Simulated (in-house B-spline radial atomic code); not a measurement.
# Rn7+: [Xe] 4f14 5d10 6s1

All numbers are computed (Dirac-Kohn-Sham BP86, spherical fractional occupations; Fermi nucleus of rms radius 5.6915 fm) with a radial B-spline atomic code at the basis-set limit, not measured.

Screening seen three ways: the hydrogenic charge with the same mean radius, Z_r = [3n² - l(l+1)]/(2<r>), the one with the same energy, Z_e = n√(-2ε), and Slater's rules. Values are occupation-weighted means over j. An effective charge above Z reflects the relativistic contraction of the inner shells.

```
shell  electrons   ε (eV)  <r> (bohr)    Z_r    Z_e  Slater
   1s          2   -98455     0.01505  99.70  85.07   85.70
   2s          2   -17984     0.06253  95.96  72.71   81.85
   2p          6   -15483      0.0573  87.25  67.47   81.85
   3s          2  -4476.1      0.1626  83.05  54.41   74.75
   3p          6  -3756.2      0.1646  75.93  49.85   74.75
   3d         10  -2971.2      0.1506  69.74  44.33   64.85
   4s          2  -1133.4      0.3565  67.32  36.51   58.25
   4p          6   -894.1      0.3797  60.58  32.43   58.25
   4d         10  -605.06      0.3988  52.66  26.67   46.85
   4f         14  -303.07      0.4072  44.20  18.88   35.45
   5s          2     -287      0.7679  48.83  22.96   28.35
   5p          6  -215.87      0.8625  42.32  19.92   28.35
   5d         10  -130.77       1.047  32.94  15.50   14.85
   6s          1  -98.366       1.642  32.89  16.13   10.70
```

The least bound orbital is 6s1/2 at -98.37 eV, and it is also the most diffuse (<r> = 1.642 bohr).

Spin-orbit splittings of the orbital energies (j = l + 1/2 above j = l - 1/2 when positive): 2p 2751 eV, 3p 622.3 eV, 3d 130.3 eV, 4p 156.5 eV, 4d 29.16 eV, 4f 7.054 eV, 5p 33.03 eV, 5d 4.656 eV.

For the 1s electron the small component carries 10.9 % of the norm, the zero-frequency Breit interaction raises the level by 404.4 eV, self-energy by 268.1 eV, and vacuum polarisation lowers it by 60.79 eV.

Cost: the run behind this took 1.9 s (wall time) on one thread (processor not recorded).
